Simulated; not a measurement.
Ionisation ladder of berkelium, from Bk LXXXIX to Bk XCVII. Each ion is in the ground configuration listed by NIST, and IE = E(next ion) - E(this ion), with E = 0 for the bare nucleus. All-electron calculation, Dirac Kohn-Sham, BLYP, spin-unpolarised, spherical densities, finite nucleus; open shells fill j = l - 1/2 first; Fermi nuclear charge, rms radius 5.82 fm (estimated from 0.836 A^(1/3) + 0.57 fm). Program: a radial shooting solver on a logarithmic mesh with Libxc functionals.

species    configuration  E (hartree)  IE, Delta-SCF (eV)  -e(HOMO) (eV)   HOMO  <r> HOMO (bohr)  IE, NIST (eV)    kind  error (eV)
Bk LXXXIX   [He] 2s2 2p5  -19555.7173               28909          28680  2p3/2           0.0514          28800  theory      +108.9
Bk XC       [He] 2s2 2p4  -18493.3335               29367          29138  2p3/2           0.0512          29300  theory       +67.3
Bk XCI      [He] 2s2 2p3  -17414.1041               29826          29597  2p3/2           0.0509          29800  theory       +26.4
Bk XCII     [He] 2s2 2p2  -16318.0048               35704          35413  2p1/2           0.0404          35500  theory      +204.3
Bk XCIII    [He] 2s2 2p1  -15005.8964               36286          35995  2p1/2           0.0402          36200  theory       +85.6
Bk XCIV         [He] 2s2  -13672.4263               37114          36890  2s1/2           0.0502          37000  theory      +114.1
Bk XCV          [He] 2s1  -12308.5067               37546          37336  2s1/2           0.0501          37458  theory       +88.3
Bk XCVI             [He]  -10928.7199              147816         146880  1s1/2           0.0125         146917  theory      +899.5
Bk XCVII             1s1   -5496.5654              149569         148738  1s1/2           0.0125         149398  theory      +171.2

Reference values: NIST Atomic Spectra Database (exp. = measured, semi-emp. = semi-empirical, theory = theoretical value adopted there). Errors are taken from the NIST values before rounding. The ionisation energy per charge of the ion left behind rises most, in proportion, at Bk XCVI ([He]), from 395.22 to 1539.8 eV. Spin polarisation and multiplet splitting are left out, so open shells lie too high by an amount that depends on their filling.

Beside tabulated values, note that spin-unpolarised runs miss the spin-polarisation part of the exchange energy of open shells.

Cost: 9 timed runs behind this took 0.02 to 0.04 s of wall time each (median 0.03 s), on one thread (processor not recorded).
